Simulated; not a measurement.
A short molecular-dynamics run on NiI2(THF)2 (C8H16I2NiO2).

```yaml
crystal:
  periodic: [false, false, false]
  atoms:
    - {symbol: Ni, position_ang: [1.231324, -0.007147, 0.934178]}
    - {symbol: I, position_ang: [0.529517, 0.233455, 3.355343]}
    - {symbol: I, position_ang: [3.381140, -0.257251, -0.380046]}
    - {symbol: O, position_ang: [0.182093, 1.424650, 0.001311]}
    - {symbol: C, position_ang: [0.810850, 2.737745, 0.062120]}
    - {symbol: C, position_ang: [-0.348665, 3.720378, 0.094930]}
    - {symbol: C, position_ang: [-1.419999, 2.924737, 0.844648]}
    - {symbol: C, position_ang: [-1.245794, 1.537084, 0.257117]}
    - {symbol: H, position_ang: [1.477883, 2.827271, -0.807367]}
    - {symbol: H, position_ang: [1.413597, 2.781986, 0.986608]}
    - {symbol: H, position_ang: [-0.075968, 4.662228, 0.593525]}
    - {symbol: H, position_ang: [-0.685850, 3.959744, -0.927927]}
    - {symbol: H, position_ang: [-1.196822, 2.898950, 1.924292]}
    - {symbol: H, position_ang: [-2.438188, 3.317785, 0.705322]}
    - {symbol: H, position_ang: [-1.528004, 0.716441, 0.932406]}
    - {symbol: H, position_ang: [-1.767759, 1.423346, -0.709766]}
    - {symbol: O, position_ang: [0.040396, -1.422541, 0.159410]}
    - {symbol: C, position_ang: [0.245601, -2.739998, 0.746951]}
    - {symbol: C, position_ang: [-0.043420, -3.715927, -0.381948]}
    - {symbol: C, position_ang: [0.411251, -2.925019, -1.611100]}
    - {symbol: C, position_ang: [-0.086835, -1.529502, -1.286055]}
    - {symbol: H, position_ang: [-0.417896, -2.821555, 1.619845]}
    - {symbol: H, position_ang: [1.295699, -2.801119, 1.084041]}
    - {symbol: H, position_ang: [0.492915, -4.667472, -0.251914]}
    - {symbol: H, position_ang: [-1.122853, -3.936582, -0.439134]}
    - {symbol: H, position_ang: [1.511919, -2.917510, -1.679276]}
    - {symbol: H, position_ang: [0.003154, -3.309645, -2.557768]}
    - {symbol: H, position_ang: [0.505082, -0.717464, -1.732610]}
    - {symbol: H, position_ang: [-1.154361, -1.397068, -1.537116]}
basis:
  gaussian: {orbitals: def2-SVP}
magnetization: {spin_polarized: true, initial_magnetization: 2}
hamiltonian: {xc: {name: revPBE}, dispersion: d3bjatm}
md: {timestep: 0.5 fs, n_steps: 15, ensemble: nvt_langevin, temperature: 1500, initial_velocities: maxwell_boltzmann, friction: 0.01, seed: 657}
scf: {omitted_lower_state_checks: [starts]}
```

```sh
$ dft run in.yaml --threads 2 --pin off --events-out ev --progress --plain --max-ram 32768MiB --backend cuda --devices 0, --max-vram 18GiB
```

```tsv
step	time (fs)	potential energy (eV)	kinetic (eV)	T (K)
0	0.0	-69882.5701	5.4289	1448
1	0.5	-69882.3894	5.3417	1425
2	1.0	-69881.9202	5.1520	1374
3	1.5	-69881.2876	4.8314	1289
4	2.0	-69880.7223	4.2614	1137
5	2.5	-69880.4042	4.0870	1090
6	3.0	-69880.3375	3.9596	1056
7	3.5	-69880.3920	3.9665	1058
8	4.0	-69880.4210	3.9491	1054
9	4.5	-69880.3278	3.8306	1022
10	5.0	-69880.1025	3.7799	1008
11	5.5	-69879.7906	3.4745	927
12	6.0	-69879.4373	3.1582	843
13	6.5	-69879.0903	2.7511	734
14	7.0	-69878.7941	2.4707	659
15	7.5	-69878.5706	2.2986	613
```

Velocities are drawn at the set temperature; a run this short doesn't reach equilibrium. Under Langevin dynamics the printed temperature counts 3N degrees of freedom, so it starts below the set value.

In the def2 sets I takes a core potential; there is no spin–orbit coupling.

Frames (Å, forces in eV/Å):

```xyz
29
time=0.0 fs
Ni    1.231   -0.007    0.934    0.273   -0.003    0.206
I     0.530    0.233    3.355   -0.033    0.028    0.088
I     3.381   -0.257   -0.380    0.073   -0.029   -0.054
O     0.182    1.425    0.001    0.017   -0.101   -0.234
C     0.811    2.738    0.062    0.036    0.014    0.024
C    -0.349    3.720    0.095    0.010    0.110   -0.002
C    -1.420    2.925    0.845   -0.099    0.047    0.063
C    -1.246    1.537    0.257   -0.033   -0.020    0.049
H     1.478    2.827   -0.807    0.155    0.012   -0.172
H     1.414    2.782    0.987    0.118    0.019    0.163
H    -0.076    4.662    0.594    0.050    0.201    0.099
H    -0.686    3.960   -0.928   -0.065    0.058   -0.201
H    -1.197    2.899    1.924    0.039   -0.012    0.203
H    -2.438    3.318    0.705   -0.208    0.088   -0.027
H    -1.528    0.716    0.932   -0.062   -0.148    0.121
H    -1.768    1.423   -0.710   -0.120   -0.041   -0.198
O     0.040   -1.423    0.159   -0.216    0.098    0.081
C     0.246   -2.740    0.747    0.039   -0.016    0.033
C    -0.043   -3.716   -0.382   -0.009   -0.105    0.002
C     0.411   -2.925   -1.611    0.042   -0.049   -0.111
C    -0.087   -1.530   -1.286    0.035    0.024   -0.045
H    -0.418   -2.822    1.620   -0.127   -0.010    0.196
H     1.296   -2.801    1.084    0.187   -0.019    0.071
H     0.493   -4.667   -0.252    0.108   -0.202    0.023
H    -1.123   -3.937   -0.439   -0.214   -0.056   -0.010
H     1.512   -2.918   -1.679    0.206    0.009   -0.017
H     0.003   -3.310   -2.558   -0.082   -0.085   -0.193
H     0.505   -0.717   -1.733    0.103    0.145   -0.092
H    -1.154   -1.397   -1.537   -0.222    0.045   -0.065
29
time=1.0 fs
Ni    1.239   -0.008    0.934    0.267    0.022    0.193
I     0.524    0.232    3.350   -0.026    0.029    0.110
I     3.387   -0.256   -0.378    0.068   -0.033   -0.055
O     0.174    1.418    0.011   -0.055   -0.208   -0.303
C     0.813    2.733    0.055   -2.059   -0.438    3.552
C    -0.333    3.723    0.104   -0.750    0.499   -1.073
C    -1.422    2.927    0.834    0.447    0.054    1.691
C    -1.236    1.540    0.263   -0.397    0.317   -0.107
H     1.399    2.737   -0.768    2.625    0.453   -3.111
H     1.388    2.764    1.022    0.040    0.105   -0.530
H    -0.030    4.663    0.597   -0.107    0.088    0.065
H    -0.741    3.981   -0.932    0.602   -0.157    0.699
H    -1.210    2.892    1.952   -0.094    0.073   -0.766
H    -2.448    3.294    0.714   -0.249    0.239   -0.160
H    -1.528    0.737    0.936   -0.202   -0.456    0.318
H    -1.801    1.477   -0.683    0.049   -0.325   -0.397
O     0.029   -1.409    0.173   -0.354   -0.147   -0.140
C     0.254   -2.736    0.745   -2.966   -0.101   -1.188
C    -0.052   -3.713   -0.382    0.805    0.959   -0.153
C     0.397   -2.930   -1.605    1.587    0.590   -0.207
C    -0.097   -1.526   -1.279    1.503   -1.207    0.822
H    -0.420   -2.902    1.581   -0.378    0.294    0.668
H     1.230   -2.772    1.067    3.068   -0.242    0.940
H     0.500   -4.617   -0.268    0.766   -1.328    0.218
H    -1.093   -3.976   -0.465   -1.138   -0.087    0.119
H     1.549   -2.890   -1.709   -1.314   -0.201    0.197
H    -0.025   -3.305   -2.538   -0.159   -0.195   -0.521
H     0.471   -0.753   -1.740    0.953    1.123   -0.484
H    -1.097   -1.396   -1.550   -2.533    0.281   -0.398
29
time=2.0 fs
Ni    1.246   -0.008    0.935    0.260    0.052    0.169
I     0.519    0.229    3.344   -0.021    0.034    0.135
I     3.394   -0.255   -0.375    0.060   -0.038   -0.053
O     0.166    1.414    0.020   -0.135   -0.372   -0.314
C     0.815    2.728    0.051   -3.473   -0.361    6.161
C    -0.320    3.724    0.113   -1.382    0.957   -1.812
C    -1.427    2.932    0.824    0.680    0.093    2.941
C    -1.226    1.546    0.269   -1.027    0.360   -0.162
H     1.345    2.648   -0.754    4.324    0.443   -5.304
H     1.360    2.746    1.055    0.077    0.183   -1.094
H     0.017    4.660    0.604   -0.278   -0.046    0.018
H    -0.800    4.008   -0.926    1.238   -0.347    1.254
H    -1.222    2.883    1.972   -0.186    0.194   -1.377
H    -2.467    3.279    0.716   -0.006    0.272   -0.221
H    -1.530    0.751    0.946   -0.249   -0.488    0.298
H    -1.837    1.532   -0.655    0.282   -0.625   -0.509
O     0.016   -1.396    0.186   -0.502   -0.383   -0.400
C     0.262   -2.729    0.742   -5.667   -0.371   -1.935
C    -0.060   -3.708   -0.382    1.651    1.478   -0.279
C     0.383   -2.936   -1.601    2.582    1.194   -0.358
C    -0.105   -1.522   -1.273    2.450   -2.235    1.584
H    -0.425   -2.984    1.546   -0.356    0.648    0.857
H     1.194   -2.736    1.059    5.355   -0.355    1.673
H     0.509   -4.585   -0.275    1.163   -1.880    0.325
H    -1.069   -4.015   -0.494   -1.825   -0.122    0.254
H     1.585   -2.864   -1.734   -2.332   -0.429    0.383
H    -0.052   -3.302   -2.525   -0.181   -0.250   -0.723
H     0.446   -0.784   -1.753    1.694    1.941   -0.826
H    -1.063   -1.391   -1.570   -4.199    0.454   -0.683
29
time=3.0 fs
Ni    1.253   -0.009    0.936    0.266    0.068    0.156
I     0.514    0.226    3.339   -0.017    0.043    0.163
I     3.400   -0.254   -0.372    0.054   -0.044   -0.051
O     0.159    1.409    0.029   -0.182   -0.511   -0.347
C     0.815    2.723    0.052   -2.299   -0.510    4.439
C    -0.308    3.728    0.123   -1.818    1.284   -2.152
C    -1.431    2.936    0.817    0.950    0.126    3.699
C    -1.215    1.552    0.275   -1.871    0.209   -0.108
H     1.335    2.566   -0.791    3.292    0.695   -3.481
H     1.327    2.725    1.078    0.284    0.272   -1.331
H     0.063    4.658    0.614   -0.441   -0.172   -0.011
H    -0.850    4.039   -0.905    1.718   -0.473    1.431
H    -1.239    2.871    1.976   -0.168    0.324   -1.501
H    -2.477    3.273    0.717    0.068    0.307   -0.303
H    -1.535    0.763    0.963   -0.198   -0.335    0.114
H    -1.870    1.581   -0.627    0.540   -0.918   -0.578
O     0.004   -1.383    0.201   -0.657   -0.606   -0.797
C     0.264   -2.721    0.736   -5.534   -0.795   -1.143
C    -0.066   -3.703   -0.381    2.140    0.982   -0.406
C     0.374   -2.944   -1.596    2.813    1.724   -0.761
C    -0.112   -1.520   -1.266    2.146   -2.427    1.597
H    -0.440   -3.056    1.521    0.043    1.078    0.663
H     1.206   -2.701    1.068    4.555   -0.407    1.434
H     0.524   -4.575   -0.279    1.047   -1.629    0.355
H    -1.060   -4.055   -0.525   -1.780    0.001    0.426
H     1.595   -2.841   -1.759   -2.678   -0.634    0.532
H    -0.080   -3.303   -2.516   -0.106   -0.211   -0.680
H     0.433   -0.801   -1.771    1.939    2.138   -0.829
H    -1.061   -1.380   -1.598   -4.106    0.422   -0.532
29
time=4.0 fs
Ni    1.261   -0.010    0.937    0.271    0.086    0.159
I     0.508    0.223    3.334   -0.012    0.050    0.188
I     3.406   -0.253   -0.369    0.057   -0.053   -0.054
O     0.153    1.403    0.038   -0.156   -0.541   -0.425
C     0.811    2.716    0.054   -0.215   -1.160    1.095
C    -0.298    3.734    0.132   -2.043    1.393   -2.216
C    -1.433    2.941    0.812    1.018    0.229    4.003
C    -1.206    1.556    0.282   -2.619    0.153   -0.108
H     1.363    2.492   -0.860    1.301    1.423   -0.109
H     1.297    2.706    1.096    0.475    0.335   -1.421
H     0.102    4.658    0.620   -0.561   -0.263   -0.001
H    -0.884    4.065   -0.874    1.996   -0.531    1.347
H    -1.265    2.862    1.966   -0.036    0.421   -1.270
H    -2.481    3.273    0.718    0.105    0.311   -0.395
H    -1.544    0.778    0.980   -0.142   -0.274    0.006
H    -1.896    1.620   -0.601    0.756   -1.163   -0.645
O    -0.008   -1.370    0.215   -0.752   -0.866   -1.206
C     0.263   -2.714    0.729   -3.351   -1.072    0.566
C    -0.070   -3.696   -0.381    2.270   -0.276   -0.548
C     0.367   -2.951   -1.591    2.542    2.131   -1.193
C    -0.119   -1.519   -1.259    0.676   -1.500    0.383
H    -0.459   -3.114    1.507    0.536    1.512    0.367
H     1.257   -2.673    1.090    1.697   -0.538    0.458
H     0.547   -4.580   -0.273    0.516   -0.848    0.306
H    -1.064   -4.091   -0.557   -1.124    0.306    0.672
H     1.577   -2.822   -1.778   -2.572   -0.790    0.612
H    -0.111   -3.306   -2.507    0.027   -0.132   -0.543
H     0.437   -0.803   -1.800    1.465    1.524   -0.265
H    -1.098   -1.361   -1.634   -2.125    0.134    0.235
29
time=5.0 fs
Ni    1.268   -0.012    0.938    0.270    0.099    0.171
I     0.503    0.220    3.329   -0.006    0.056    0.207
I     3.411   -0.251   -0.366    0.064   -0.061   -0.059
O     0.147    1.397    0.047   -0.097   -0.501   -0.486
C     0.806    2.709    0.058    1.063   -1.662   -1.228
C    -0.289    3.741    0.137   -2.209    1.346   -2.035
C    -1.434    2.945    0.812    1.061    0.388    3.772
C    -1.200    1.560    0.291   -3.279    0.192   -0.265
H     1.405    2.426   -0.933   -0.019    1.994    2.031
H     1.270    2.697    1.099    0.730    0.342   -1.232
H     0.131    4.657    0.625   -0.595   -0.299    0.047
H    -0.900    4.090   -0.835    2.075   -0.540    1.052
H    -1.290    2.859    1.944    0.130    0.477   -0.687
H    -2.483    3.280    0.720    0.136    0.297   -0.482
H    -1.558    0.799    0.998   -0.083   -0.333   -0.012
H    -1.917    1.644   -0.580    0.971   -1.333   -0.614
O    -0.018   -1.359    0.229   -0.790   -1.131   -1.575
C     0.260   -2.708    0.719   -1.353   -1.229    2.155
C    -0.071   -3.692   -0.381    2.224   -1.557   -0.653
C     0.364   -2.957   -1.587    1.733    2.355   -1.640
C    -0.125   -1.518   -1.252   -0.568   -0.053   -1.276
H    -0.471   -3.159    1.497    0.906    1.868    0.154
H     1.325   -2.648    1.118   -0.797   -0.688   -0.461
H     0.575   -4.589   -0.256   -0.083   -0.060    0.201
H    -1.076   -4.123   -0.583   -0.330    0.655    0.924
H     1.533   -2.805   -1.786   -1.967   -0.901    0.576
H    -0.142   -3.307   -2.503    0.232   -0.009   -0.288
H     0.459   -0.792   -1.836    0.523    0.480    0.643
H    -1.160   -1.338   -1.667    0.057   -0.192    1.062
29
time=6.0 fs
Ni    1.276   -0.013    0.938    0.254    0.115    0.188
I     0.497    0.217    3.325    0.001    0.059    0.221
I     3.415   -0.248   -0.364    0.081   -0.070   -0.067
O     0.142    1.392    0.054   -0.021   -0.421   -0.513
C     0.801    2.699    0.062    1.482   -1.758   -2.511
C    -0.280    3.749    0.140   -2.044    1.030   -1.424
C    -1.436    2.949    0.817    0.997    0.638    2.962
C    -1.199    1.565    0.301   -3.645    0.252   -0.532
H     1.450    2.377   -0.996   -0.704    2.226    3.019
H     1.246    2.695    1.094    1.037    0.301   -0.861
H     0.152    4.660    0.630   -0.590   -0.358    0.090
H    -0.892    4.104   -0.786    1.824   -0.388    0.380
H    -1.311    2.859    1.917    0.301    0.480    0.231
H    -2.485    3.291    0.717    0.209    0.248   -0.523
H    -1.576    0.820    1.007   -0.044   -0.506    0.124
H    -1.929    1.646   -0.566    1.095   -1.348   -0.580
O    -0.028   -1.347    0.242   -0.785   -1.456   -1.876
C     0.258   -2.704    0.712   -0.253   -1.257    3.034
C    -0.071   -3.691   -0.382    2.104   -2.405   -0.648
C     0.361   -2.961   -1.584    0.273    2.341   -1.896
C    -0.131   -1.517   -1.243   -1.108    1.131   -2.592
H    -0.479   -3.187    1.482    1.072    2.055    0.156
H     1.384   -2.632    1.139   -2.175   -0.760   -0.982
H     0.602   -4.598   -0.231   -0.547    0.484    0.048
H    -1.089   -4.150   -0.600    0.336    0.937    1.114
H     1.469   -2.795   -1.787   -0.712   -0.874    0.392
H    -0.171   -3.310   -2.500    0.445    0.134   -0.011
H     0.490   -0.774   -1.870   -0.401   -0.431    1.460
H    -1.224   -1.318   -1.694    1.518   -0.400    1.598
29
time=7.5 fs
Ni    1.288   -0.016    0.939    0.216    0.136    0.187
I     0.490    0.214    3.320    0.008    0.059    0.249
I     3.422   -0.244   -0.361    0.109   -0.082   -0.076
O     0.135    1.385    0.064   -0.032   -0.326   -0.478
C     0.796    2.681    0.064    1.441   -1.316   -3.305
C    -0.271    3.764    0.139   -1.041   -0.142    0.396
C    -1.437    2.955    0.832    0.801    1.038    0.916
C    -1.206    1.572    0.317   -3.532    0.158   -0.654
H     1.496    2.349   -1.046   -1.091    2.137    3.357
H     1.237    2.689    1.075    1.337    0.268   -0.315
H     0.169    4.664    0.633   -0.470   -0.333    0.227
H    -0.855    4.115   -0.707    0.744    0.195   -1.466
H    -1.328    2.872    1.882    0.500    0.386    2.016
H    -2.479    3.317    0.703    0.286    0.139   -0.474
H    -1.603    0.841    1.019    0.030   -0.635    0.279
H    -1.920    1.617   -0.555    0.949   -1.146   -0.638
O    -0.041   -1.329    0.259   -0.746   -1.987   -2.180
C     0.253   -2.704    0.707    0.600   -0.892    3.241
C    -0.068   -3.697   -0.385    1.757   -3.007   -0.419
C     0.355   -2.965   -1.583   -2.970    1.937   -1.692
C    -0.143   -1.514   -1.232   -1.214    1.918   -3.393
H    -0.470   -3.188    1.467    0.919    1.946    0.449
H     1.443   -2.613    1.149   -3.005   -0.823   -1.264
H     0.646   -4.594   -0.185   -1.000    0.839   -0.236
H    -1.107   -4.192   -0.617    1.121    1.256    1.337
H     1.375   -2.812   -1.774    2.304   -0.446   -0.211
H    -0.204   -3.320   -2.498    0.681    0.322    0.283
H     0.515   -0.755   -1.895   -1.039   -1.025    2.000
H    -1.281   -1.290   -1.708    2.334   -0.575    1.863
```

Hardware: 2 threads of AMD EPYC 7R13 on a shared host and a share (18 GiB) of an NVIDIA H100 80GB HBM3. Wall time 3.5 min, peak host memory 1.1 GiB.
